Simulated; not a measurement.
Reactions of C₂H₆OSi, SMILES `O=CC[SiH3]`.

Isolated molecules relaxed with PBE0-D4/def2-TZVP; ΔE leaves out vibrations. CBS: MP2 limit from def2 TZ/QZ plus the TZ coupled-cluster correction, frozen cores. This one scheme is used for every species, atoms too. DFT in def2-TZVPP. No spin–orbit coupling; open shells (•) take unrestricted orbitals. Spin–orbit coupling would lower the free atoms: a little for C, O, Si. Bonds to Br, Se are less sure, by a few kJ/mol each and by 10 to 20 or more in all where they break to atoms, as the def2 sets lack core-valence functions. Scalar relativity is left out up to krypton. Each species was taken in one conformer, which may not be the lowest.

```json
{"reaction": "`O=CC[SiH3]` → `CC(=O)[SiH3]`", "ωB97M-V (kcal/mol)": "4.3", "PBE0-D4 (kcal/mol)": "3.7"}
{"reaction": "`O=CC[SiH3]` + NH₃ → `NC[SiH3]` + `C=O`", "ωB97M-V (kcal/mol)": "20.9", "PBE0-D4 (kcal/mol)": "21.0"}
{"reaction": "`O=CC[SiH3]` + `O[SiH2]F` → `O=CO[SiH2]F` + `C[SiH3]`", "ωB97M-V (kcal/mol)": "-8.2", "PBE0-D4 (kcal/mol)": "-8.6"}
{"reaction": "`O=CC[SiH3]` + `[NH2][AlH][OH]` → `[OH][AlH][NH][SiH3]` + `CC=O`", "ωB97M-V (kcal/mol)": "-13.6", "PBE0-D4 (kcal/mol)": "-13.2"}
{"reaction": "`O=CC[SiH3]` → 2 C• + 6 H• + O• + Si•", "ωB97M-V (kcal/mol)": "888.5", "PBE0-D4 (kcal/mol)": "884.8"}
{"reaction": "`O=CC[SiH3]` → `CC=O` + `[SiH2]`", "ωB97M-V (kcal/mol)": "54.1", "PBE0-D4 (kcal/mol)": "57.4"}
{"reaction": "`O=CC[SiH3]` → `C1OC[SiH2]1`", "ωB97M-V (kcal/mol)": "22.8", "PBE0-D4 (kcal/mol)": "21.2"}
{"reaction": "`O=CC[SiH3]` → `C[SiH2]C=O`", "ωB97M-V (kcal/mol)": "0.9", "PBE0-D4 (kcal/mol)": "1.0"}
{"reaction": "`O=CC[SiH3]` + `ClB[SeH]` → `[SiH3][Se]BCl` + `CC=O`", "ωB97M-V (kcal/mol)": "-14.4", "PBE0-D4 (kcal/mol)": "-15.7"}
{"reaction": "`O=CC[SiH3]` + HBr → `O=CCBr` + SiH₄", "ωB97M-V (kcal/mol)": "14.0", "PBE0-D4 (kcal/mol)": "13.6"}
```

Q: Give the CCSD(T)/CBS values in the same order. (Estimate.)

A: the program gave: 4.0, 20.9, -6.9, -13.9, 885.9, 55.0, 23.3, 0.7, -15.4, 13.4 kcal/mol.

Largest T1 diagnostic: 0.015, for `C=O`.

Wall-clock times of runs on species here (2 to 10 atoms): PBE0-D4/def2-TZVPP single point (19 runs), 0.25 to 3.8 s each; B97M-V/def2-TZVPP single point (18 runs), 0.65 to 14 s each; wB97M-V/def2-TZVPP single point (19 runs), 0.85 to 16 s each; PBE0-D4/def2-TZVP relaxation (19 runs), 1.3 to 47 s each; CCSD(T)/def2-TZVPP single point (19 runs), 0.35 s to 1.9 min each; PBE0-D4/def2-TZVP vibrational analysis (18 runs), 0.9 s to 2.8 min each. They ran on 2 to 4 threads of various AMD EPYC, Arm Neoverse and Intel Xeon processors (where recorded). Some hosts were shared, so the times are rough. The program was a development build.
